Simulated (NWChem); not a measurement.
System: CH8AsB; SMILES of its parts BC.[AsH3]

The following NWChem deck was run.

```
start job
memory heap 200 mb stack 900 mb global 1100 mb
geometry units angstroms noautoz
  B      0.704380    -1.161710    -0.000574
  H      1.384485    -1.086523    -1.017599
  H      1.384123    -1.085055     1.016591
  C     -0.485017    -2.244203     0.000029
  H     -0.024074    -3.246856     0.001070
  H     -1.133248    -2.203061    -0.891215
  H     -1.133818    -2.201499     0.890786
  As    -0.098063     0.769852    -0.002050
  H     -0.978002     1.227297     1.140907
  H     -0.980049     1.224773    -1.144438
  H      0.884400     1.915631    -0.004222
end
basis spherical
  B library 6-31g*
  H library 6-31g*
  C library 6-31g*
  As library 6-31g*
end
dft
  xc xtpss03 ctpss03
  iterations 150
  mulliken
end
task dft energy
```

Structure relaxed at the PBE0/def2-SVP level.

Q: Predict the main results of this run. (TPSS/6-31G* (spherical d).) Quantities: basis functions; energy (Ha); highest occupied level (eV); orbital gap (eV); dipole (D).

A: 
```yaml
number_of_basis_functions: 76
energy (Ha): -2303.30
highest occupied level (eV): -6.84
orbital gap (eV): 6.74
dipole (D): 3.44
```
